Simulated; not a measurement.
The numbers below are computed, except where a source is named.
Exchange energies: the exact (Fock) value of the Kohn-Sham orbitals and density-functional approximations, as 100 (|E| - |E exact|)/|E exact|, negative where the magnitude is too small. Species: Cu+ [Ar] 3d10; Ge2+ [Ar] 3d10 4s2; Ag+ [Kr] 4d10; Be [He] 2s2; Ir4+ [Xe] 4f14 5d5. Level of theory: non-relativistic Kohn-Sham, exchange-only LDA, spin-polarised, spherical densities, point nucleus (a radial shooting solver on a logarithmic mesh with Libxc functionals). Every spin shell is full or empty, so the densities are truly spherical. Functionals are evaluated on that one density, not self-consistently.

functional            Cu+      Ge2+       Ag+        Be      Ir4+
exact (hartree)  -65.3269  -76.7306  -143.596  -2.62267  -322.494
LDA                 -5.68     -5.62     -4.94    -13.15     -3.83
B88                 +0.49     +0.29     +0.06     -0.15     +0.12
PBE                 0.00     -0.20     -0.40     -0.95     -0.30
revPBE              +0.23     +0.01     -0.25     +0.33     -0.21
OPTX                +1.07     +0.98     +1.21     +0.04     +1.91
AM05                -5.12     -5.12     -4.59    -10.32     -3.62
B86b                +0.52     +0.30     +0.03     -0.08     +0.05
G96                 +0.71     +0.53     +0.37     -0.18     +0.51
revTPSS             -0.34     -0.58     -0.88     +0.31     -0.86
r2SCAN              +0.29     +0.12     -0.07     -0.22     -0.13
MS2                 +0.02     -0.21     -0.54     +0.62     -0.62
Tao-Mo              -0.18     -0.43     -0.77     +0.66     -0.79
TASK                -2.44     -2.44     -2.26     -2.07     -1.80

Run times: 5 timed runs behind this took 0.07 to 0.23 s of wall time each (median 0.14 s), on one thread (processor not recorded).
